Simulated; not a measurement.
`BN(C(C)C)[SiH](C)C` + PH₃ → `C[SiH](C)P` + `BNC(C)C`  (ligand exchange at the Si–N bond)

Isolated molecules relaxed with PBE0-D4/def2-TZVP; ΔE leaves out vibrations. CBS: MP2 limit from def2 TZ/QZ plus the TZ coupled-cluster correction, frozen cores. This one scheme is used for every species. DFT in def2-TZVPP. B3LYP here is the variant with VWN-RPA as its local correlation; programs differ in this. HSE06 is defined as in plane-wave codes. Each species was taken in one conformer, which may not be the lowest.

| level | ΔE (kJ/mol) | difference from CCSD(T)/CBS |
| --- | --- | --- |
| LDA (SPW92) | 8.2 | -11.4 |
| PBE-D4 | 3.0 | -16.6 |
| revPBE-D4 | 8.3 | -11.3 |
| BLYP-D4 | 17.2 | -2.4 |
| B97M-V | 13.6 | -6.0 |
| PBE0-D4 | 6.8 | -12.8 |
| B3LYP-D4 | 18.2 | -1.4 |
| r2SCANh-D4 | 11.8 | -7.8 |
| r2SCAN0-D4 | 12.8 | -6.8 |
| HSE06-D4 | 6.1 | -13.5 |
| BHLYP-D4 | 22.2 | 2.6 |
| CAM-B3LYP-D4 | 21.0 | 1.4 |
| ωB97X-V | 17.4 | -2.2 |
| ωB97M-V | 21.0 | 1.4 |
| B2PLYP | 12.3 | -7.3 |
| PBE-QIDH | 11.3 | -8.3 |
| PBE | -7.4 | -27.0 |
| revPBE | -15.2 | -34.8 |
| BLYP | -2.5 | -22.1 |
| r2SCAN | 7.2 | -12.4 |
| PBE0 | -2.7 | -22.3 |
| B3LYP | 2.7 | -16.9 |
| r2SCANh | 7.6 | -12.0 |
| HSE06 | -2.9 | -22.5 |
| CAM-B3LYP | 11.1 | -8.5 |
| LC-ωPBE | 4.6 | -15.0 |
| RPA@PBE/def2-TZVPP | 27.1 | 7.5 |
| HF/def2-SVP | 10.3 | -9.3 |
| MP2/def2-SVP | 21.2 | 1.6 |
| CCSD/def2-SVP | 18.9 | -0.7 |
| CCSD(T)/def2-SVP | 20.5 | 0.9 |
| HF/def2-TZVPP | 13.1 | -6.5 |
| MP2/def2-TZVPP | 25.0 | 5.4 |
| SCS-MP2/def2-TZVPP | 24.6 | 5.0 |
| CCSD/def2-TZVPP | 22.1 | 2.5 |
| CCSD(T)/def2-TZVPP | 23.2 | 3.6 |
| MP2/def2-QZVPP | 23.2 | 3.6 |
| SCS-MP2/def2-QZVPP | 22.7 | 3.1 |
| HF/CBS(def2) | 14.1 | -5.5 |
| MP2/CBS(def2) | 21.4 | 1.8 |
| CCSD(T)/CBS | 19.6 | 0 |

Largest T1 diagnostic among the species: 0.013.

In def2-TZVPP, CCSD(T) changes the Hartree–Fock value by +10.1 kJ/mol (the triples alone add +1.1 kJ/mol) and MP2 changes it by +11.9 kJ/mol. The D4 term adds +15.5 kJ/mol with B3LYP and +9.5 kJ/mol with PBE0; it sums over pairs of atoms, weighted by their polarisabilities, and B3LYP, whose exchange is more repulsive, gets the larger term. From BLYP to BHLYP (50 % exact exchange), in def2-TZVPP and without D4, ΔE moves by +13.2 kJ/mol.

CCSD(T)/CBS has its own doubt, a few kJ/mol and more with outer-core shells, so smaller differences from it don't rank the levels.

Wall times of runs on species here (4 to 24 atoms): BLYP-D4/def2-TZVPP single point (4 runs), 0.6 to 4 s each on 2 to 4 threads, plus one NVIDIA H100 GPU for one of the runs; LC-wPBE/def2-TZVPP single point (3 runs), 1.4 to 5.5 s each on 4 threads, plus one NVIDIA H100 GPU for one of the runs; B97M-V/def2-TZVPP single point (4 runs), 2.4 to 8.5 s each on 2 to 4 threads, plus one NVIDIA H100 GPU for one of the runs; PBE0-D4/def2-TZVP vibrational analysis (3 runs), 8.5 s to 2.9 min each on 2 to 4 threads. They ran on various AMD EPYC and Arm Neoverse processors (where recorded). Some hosts and some GPUs were shared with other jobs. The program was a development build.
